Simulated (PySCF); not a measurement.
Computed spin Hamiltonian

Compound: C₃HF₅NO (doublet state).
Z-matrix (Å and degrees, GFN2-xTB geometry), rows numbered from 1:
```
N 
C   1  1.2874
O   2  1.2310  1  119.86
C   2  1.5437  1  116.87  3  -178.89
F   4  1.3463  2  110.92  1  -128.01
F   4  1.3439  2  110.33  1    -9.21
C   4  1.5568  2  110.22  1   111.28
F   7  1.3280  4  110.88  2    64.84
F   7  1.3337  4  110.14  2   -54.52
F   7  1.3268  4  111.65  2  -174.45
H   1  1.0126  2  118.96  3    -0.68
```

The hyperfine couplings belong to this conformer and change with its torsions.

As a line formula: `C(F)(F)(F)C(F)(C([NH])=O)F` [radical].

The calculation used UKS B3LYP, pcH-1 on C F H N O, non-relativistic, mean-field spin-orbit, GIAO (PySCF). The structure is a single GFN2-xTB conformer in the gas phase; no vibrational or solvent corrections. Couplings are sensitive to structure, and on GFN2-xTB geometries they can be far from those on DFT ones. The SCF solution wasn't tested for stability.

| Quantity | Value |
| --- | --- |
| g1, g2, g3 | 2.00046, 2.00547, 2.02675 |
| g_iso | 2.01089 |
| Form of g | rhombic: the two nearest values differ by 19 % of g3 − g1 |
| ⟨S²⟩ | 0.7576 (exact 0.7500) |
| α and β electrons | 40, 39 |
| Basis functions | 260 |

Isotropic coupling and dipolar principal values T1 to T3, in 10⁻⁴ cm⁻¹; ρ(0) is the spin density at the nucleus (1 × 10⁻⁴ cm⁻¹ = 2.998 MHz):

| atom | isotope | a_iso | T1 | T2 | T3 | Mulliken spin population | ρ(0) (bohr⁻³) |
| --- | --- | --- | --- | --- | --- | --- | --- |
| N1 | 14N | 11.8 | -9.3 | -8.6 | 17.8 | 0.55 | 0.1091 |
| C2 | 13C | -10.5 | -5.1 | 0.0 | 5.2 | -0.07 | -0.0280 |
| O3 | 17O | -9.2 | -54.2 | 26.6 | 27.6 | 0.50 | 0.0457 |
| C4 | 13C | -0.4 | -0.5 | -0.1 | 0.6 | 0.01 | -0.0011 |
| F5 | 19F | -0.8 | -1.6 | -0.4 | 2.0 | 0.00 | -0.0006 |
| F6 | 19F | 14.3 | -11.2 | -10.9 | 22.2 | 0.01 | 0.0102 |
| C7 | 13C | -0.4 | -0.2 | -0.1 | 0.3 | 0.00 | -0.0012 |
| F8 | 19F | 1.5 | -1.6 | -1.2 | 2.9 | 0.00 | 0.0011 |
| F9 | 19F | -0.3 | -0.5 | -0.2 | 0.7 | 0.00 | -0.0002 |
| F10 | 19F | -0.8 | -0.6 | 0.1 | 0.5 | 0.00 | -0.0006 |
| H11 | 1H | 8.6 | -10.4 | -4.2 | 14.6 | 0.00 | 0.0058 |

The Mulliken spin populations are largest on N1 (+0.55), O3 (+0.50) and C2 (-0.07). The positive populations add up to 1.07 and the negative ones to -0.07, together 2S = 1.

The SMILES `[NH]C(=O)C(F)(F)C(F)(F)F` draws the unpaired electron on N1, whose computed spin population is only +0.55.

Axes: g1 points within 3° of the N1–H11 bond.

Under fast tumbling the dipolar parts average out, and these isotropic splittings remain: 1 × 14N (N1, I = 1, 3 lines) with 1.25 mT, 1 × 1H (H11, I = 1/2, 2 lines) with 0.92 mT and 2 × 19F (F5/F6, I = 1/2, 3 lines) with 0.72 mT.

Nuclei that the bonding pattern makes equivalent are averaged, as if the motion that swaps them (rotation, inversion, ring flip) were fast. The 19F value of +20.2 MHz is a mean of couplings from -2.4 to 42.8 MHz in this one geometry, not an average over conformers.

The 17O coupling of O3 (-27.7 MHz) shows only in satellite lines or after enrichment, since that isotope makes up about 0.038 % of natural oxygen.

The 13C coupling of C2 (-31.5 MHz) shows only in satellite lines or after enrichment, since that isotope makes up about 1.07 % of natural carbon.

Examples of negative spin density at the nucleus (bohr⁻³): C2 (-0.0280), C7 (-0.0012) and C4 (-0.0011).

Hardware: an Arm Neoverse V2 with one thread, no GPU (shared host). Cost: 2.0 min (grids of density and orbitals included), 0.96 GiB resident at most.
